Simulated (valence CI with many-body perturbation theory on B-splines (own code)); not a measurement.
Sg25+: E2, M1 decay

Level of theory: relativistic CI+MBPT: three valence electrons over a frozen Dirac-Fock core [Xe] 4f14 5d10, radial functions for each j: 7 s, 7 p, 7 d, 7 f, 4 g, 2 h, with the one-electron correlation potential Σ1 (screened to all orders), the two-electron term Σ2, the three-electron term Σ3, Breit, model QED; selected single and double excitations, second order for the rest, scaled by the run's own slope (own B-spline code, finite nucleus).

No measured levels were compared; by estimate terms of the open shell hold to a few per cent of their energy, and close levels can change places; configurations with another count of f electrons can be misplaced by thousands of cm⁻¹. Excitations out of the core, of the other parity, are not computed and may begin above about 138 eV (a cautious bound); beyond it only levels of the ground parity were kept, without lifetimes. The start configuration was taken from a lighter ion of the sequence.

Lines 51 to 73 of 73 in falling wavelength, among levels below 138.31 eV, chosen from the decays that carry over 1 % of a level's rate. Wavelengths and rates use the calculated energies, so an error of 2000 cm⁻¹ moves a line at 162.2 nm by 3.2 % and its rate by three times that or more. Electric multipoles are in the length gauge, E1 and E2 with the static RPA response of the core. S is in atomic units (e²a₀⁴ for E2 and M2, e²a₀⁶ for E3), for M1 in squared Bohr magnetons. Weak lines are less certain than strong ones. Lines between different terms over intervals too small for the method are left out, as are lines whose strength nearly cancels.

Levels are named by their leading jj configuration (3d3/2^4 stands for four electrons in 3d with j = 3/2), which in mixed levels can hold well under half, so a name can repeat and another be missing. Letters in brackets count levels of one name in rising energy.

```
λ vac (nm)                        Upper                        Lower  Type   A (s⁻¹)  S (a.u.)
     162.2          (5f7/2^2 6s) J=11/2   (5f5/2 5f7/2 6s) J=9/2 [a]    M1  1.32e+03  2.50e+00
     160.3   (5f5/2 5f7/2 6s) J=7/2 [b]           (5f5/2^2 6s) J=7/2    M1  4.90e+02  5.98e-01
     153.9          (5f7/2^2 6s) J=11/2  (5f5/2 5f7/2 6s) J=11/2 [a]    M1  1.04e+02  1.69e-01
     151.1   (5f5/2 5f7/2^2) J=11/2 [a]   (5f5/2^2 5f7/2) J=11/2 [a]    M1  3.52e+02  5.41e-01
     142.4  (5f5/2 5f7/2 6s) J=11/2 [b]           (5f5/2^2 6s) J=9/2    M1  4.77e+01  6.14e-02
     135.4           (5f7/2^2 6s) J=1/2       (5f5/2 5f7/2 6s) J=1/2    M1  1.76e+03  3.24e-01
     123.3       (5f5/2 5f7/2 6s) J=1/2           (5f5/2^2 6s) J=3/2    M1  2.01e+02  2.79e-02
     119.7           (5f7/2^2 6s) J=1/2   (5f5/2 5f7/2 6s) J=3/2 [b]    M1  2.47e+03  3.14e-01
     106.9           (5f7/2^2 6s) J=1/2   (5f5/2 5f7/2 6s) J=3/2 [a]    M1  1.81e+03  1.64e-01
     23.37      (5f7/2 6s 6p3/2) J=11/2       (5f7/2 6s 6p1/2) J=9/2    M1  6.96e+05  3.95e+00
     22.91       (5f5/2 6s 6p3/2) J=1/2       (5f5/2 6s 6p1/2) J=3/2    M1  6.97e+05  6.22e-01
     22.64       (5f5/2 6s 6p3/2) J=9/2       (5f5/2 6s 6p1/2) J=7/2    M1  6.66e+05  2.87e+00
     22.26      (5f7/2 6s 6p3/2) J=11/2   (5f7/2 6s 6p1/2) J=7/2 [a]    E2  2.28e+05  1.33e+00
     21.56       (5f5/2 6s 6p3/2) J=1/2   (5f5/2 6s 6p1/2) J=5/2 [a]    E2  3.14e+05  2.61e-01
     14.58       (5f5/2 6s 6p3/2) J=1/2   (5f5/2 5f7/2 6s) J=3/2 [a]    E2  1.02e+06  1.20e-01
     14.45       (5f5/2 6s 6p3/2) J=9/2      (5f5/2 5f7/2 6s) J=13/2    E2  1.26e+06  7.11e-01
     14.39      (5f7/2 6s 6p3/2) J=11/2          (5f7/2^2 6s) J=13/2    E2  4.13e+05  2.73e-01
     14.25       (5f5/2 6s 6p3/2) J=1/2   (5f5/2 5f7/2 6s) J=5/2 [a]    E2  5.09e+05  5.34e-02
     13.98       (5f5/2 6s 6p3/2) J=9/2  (5f5/2 5f7/2 6s) J=11/2 [a]    E2  3.85e+05  1.83e-01
     13.73      (5f7/2 6s 6p3/2) J=11/2      (5f5/2 5f7/2 6s) J=13/2    E2  9.16e+05  4.78e-01
     13.50       (5f5/2 6s 6p3/2) J=1/2           (5f5/2^2 6s) J=5/2    E2  4.15e+05  3.31e-02
     13.38       (5f5/2 6s 6p3/2) J=1/2           (5f5/2^2 6s) J=3/2    E2  4.16e+05  3.19e-02
     13.30      (5f7/2 6s 6p3/2) J=11/2  (5f5/2 5f7/2 6s) J=11/2 [a]    E2  2.00e+05  8.95e-02
```

Time and hardware: the calculation behind this took 5.2 min of wall time on one thread of Intel Xeon at 2.3 GHz. The host was shared with other jobs.
